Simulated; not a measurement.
The numbers below are computed, except where a source is named.
Initial-state core-level shifts of the bohrium ion Bh2+ when its valence configuration changes from [Rn] 5f14 6d4 7s1. Level of theory: scalar-relativistic Kohn-Sham, PBE, spin-unpolarised, spherical densities, finite nucleus; Fermi nuclear charge, rms radius 5.97 fm (estimated from 0.836 A^(1/3) + 0.57 fm) (a radial shooting solver on a logarithmic mesh with Libxc functionals). Shifts are changes of the shell-averaged eigenvalues in eV (positive: less bound); the change of the density at the nucleus, which sets a Mossbauer isomer shift, is in e/bohr^3, on a base of 2.567e+07.

valence,3d,4s,4f,6p,density at nucleus
5f13 6d4 7s1 7p1,-12.701,-12.516,-12.536,-6.845,+609
5f14 6d3 7s1 7p1,-4.060,-4.038,-4.035,-3.709,+116
5f14 6d3.5 7s1 7p0.5,-2.018,-2.008,-2.007,-1.854,+57
5f13.5 6d4 7s1.5,-5.300,-5.210,-5.221,-2.469,+857
5f13.5 6d3 7s1.5 7p1,-9.472,-9.356,-9.363,-6.239,+1022
5f14 6d4 7p1,-1.946,-1.952,-1.951,-1.879,-1101
5f13.5 6d4.5 7s1,-4.239,-4.163,-4.175,-1.547,+241
5f12 6d6 7s1,-17.295,-16.940,-16.986,-6.041,+986
5f13 6d4.5 7s1 7p0.5,-10.608,-10.436,-10.458,-4.958,+546

Run times: 10 timed runs behind this needed 0.14 to 0.15 s of wall time each (median 0.15 s), on one thread (processor not recorded).
